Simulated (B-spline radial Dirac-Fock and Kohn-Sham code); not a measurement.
**Two-hole binding energies of Db⁸⁵⁺**

System: the Db⁸⁵⁺ ion, configuration [Ar] 3d2 (predicted ground configuration).

Method: multi-electron Dirac-Fock with separately optimised hole states, Breit and Lamb-shift corrections added in first order. Computed with a radial finite-basis atomic code. U is the two-hole binding energy less the two single-hole energies, the effective repulsion of the holes after relaxation. Each two-hole energy is an average over J within one jj subconfiguration.

| holes | E(a) (eV) | E(b) (eV) | E(ab) (eV) | U (eV) |
| --- | --- | --- | --- | --- |
| 1s⁻² | 168686.4 | 168686.4 | 340172.8 | 2800.0 |
| 1s⁻¹ 2p1/2⁻¹ | 168686.4 | 38654.3 | 208327.8 | 987.1 |
| 1s⁻¹ 2p3/2⁻¹ | 168686.4 | 31075.4 | 200426.3 | 664.5 |
| 1s⁻¹ 3p1/2⁻¹ | 168686.4 | 14928.5 | 183993.8 | 378.9 |
| 1s⁻¹ 3p3/2⁻¹ | 168686.4 | 12912.0 | ? | ? |
| 2s⁻² | 39601.9 | 39601.9 | 79741.7 | 537.9 |
| 2p1/2⁻² | 38654.3 | 38654.3 | 78009.0 | 700.4 |
| 2p1/2⁻¹ 2p3/2⁻¹ | 38654.3 | 31075.4 | 70269.4 | 539.7 |
| 2p3/2⁻² | 31075.4 | 31075.4 | 62642.6 | 491.7 |
| 2s⁻¹ 3p1/2⁻¹ | 39601.9 | 14928.5 | 54821.4 | 291.0 |
| 2p1/2⁻¹ 3s⁻¹ | 38654.3 | 15321.2 | 54255.1 | 279.6 |
| 2s⁻¹ 3p3/2⁻¹ | 39601.9 | 12912.0 | 52766.5 | 252.6 |
| 2p3/2⁻¹ 3s⁻¹ | 31075.4 | 15321.2 | 46661.3 | 264.7 |
| 3p3/2⁻² | 12912.0 | 12912.0 | 26012.5 | 188.4 |

Question: Give the missing two-hole energy and U.

Answer: E(ab) = 181891.9 eV and U = 293.5 eV.
